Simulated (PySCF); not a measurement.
Ce(IV) with different ligands

Computed with PySCF 2.14.0, TPSS, def2-SVP on the ligands, density fitting, scalar-relativistic core potentials, no spin-orbit coupling, vacuum. The metal has lcecp-2-SVP with ECP46. Each complex is relaxed within the symmetry of a template of the same shape. Distances are means of the shortest metal–ligand contacts, charges and spins Mulliken's; removal energies are rigid, with the ligand's formal charge and no counterpoise, so too large; for an anion taken off a cation in vacuum most of it is the attraction of opposite charges, and multiply charged cations can part far more cheaply with an electron moved from ligand to metal. lcecp potentials hold a fixed number of 4f electrons in the core, out of states, spins and gaps. Ligands: MeCOO acetate, NCS thiocyanate bound by N.

Task: Order these by the energy to remove one first-named ligand, lowest first.
A. Ce(MeCOO)4
B. Ce(CH3)4
C. Ce(NCS)4
D. Ce(HCS2)4

Result: D (7.68), C (8.04), A (8.90), B (9.95).

Task: What else do they give?

Result: 
```tsv
complex	point group	M–first ligand (Å)	charge on M (e)	dipole (D)	removal of one first-named ligand (eV)	unstable modes (below −25 cm⁻¹)
Ce(MeCOO)4	C2	2.379	1.50	0.29	8.90	not given
Ce(CH3)4	T, nearly Td	2.398	1.33	0.00	9.95	not given
Ce(NCS)4	Td	2.211	1.62	0.00	8.04	not given
Ce(HCS2)4	S4	2.831	1.02	0.00	7.68	not given
```

Moved off a saddle point of the template and relaxed again: Ce(CH3)4, Ce(HCS2)4. One start shape was tried for each, so a minimum needn't be the lowest isomer.

Cost: 12 timed runs behind this (inputs of 13 to 29 atoms) took 4.1 s to 11 min of wall time each (median 51 s), on 4 to 8 threads of various AMD EPYC and Arm Neoverse processors. The hosts were shared with other jobs.
